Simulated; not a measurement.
Final energies of ZnH2 in kcal/mol relative to the state "singlet", each level at its own relaxed geometry (unnamed code in def2-TZVP; correlated levels with the program's default frozen cores; open shells unrestricted; singlets unrestricted at r2SCANh, unrestricted at CAM-B3LYP, restricted at MP2, restricted at CCSD(T)). Multiplicity 5 is not shown (unconverged, doubtful, dissociated or too high). An optimiser finds the nearest stationary point, so a lower structure may exist.

The multiplicity alone is fixed; the levels may sit in different spatial states of the open shells.

CCSD(T) started from a stationary point reached with r2SCANh/def2-TZVP; MP2 started from a stationary point reached with r2SCANh/def2-TZVP, and so inherits that basin.

The structure taken as zero, at frozen-core CCSD(T)/def2-TZVP:

```xyz
3

Zn     0.0000     0.0000     0.0000
H      0.2505    -1.5186     0.0890
H     -0.2505     1.5186    -0.0890
```
Charge 0, spin multiplicity 1.

```
state                                                               ends at CCSD(T) as  r2SCANh  CAM-B3LYP   MP2  CCSD(T)
-------  -----------------------------------------------------------------------------  -------  ---------  ----  -------
singlet                                               bonds of the start, linear (D∞h)      0.0        0.0   0.0      0.0
triplet  bonds of the start, bent, 61°, with the ligands H···H only 1.74 Å apart (C2v)     67.0       73.1  74.1     72.8
```

Frozen core orbitals: 5, fewer than the noble-gas cores hold.
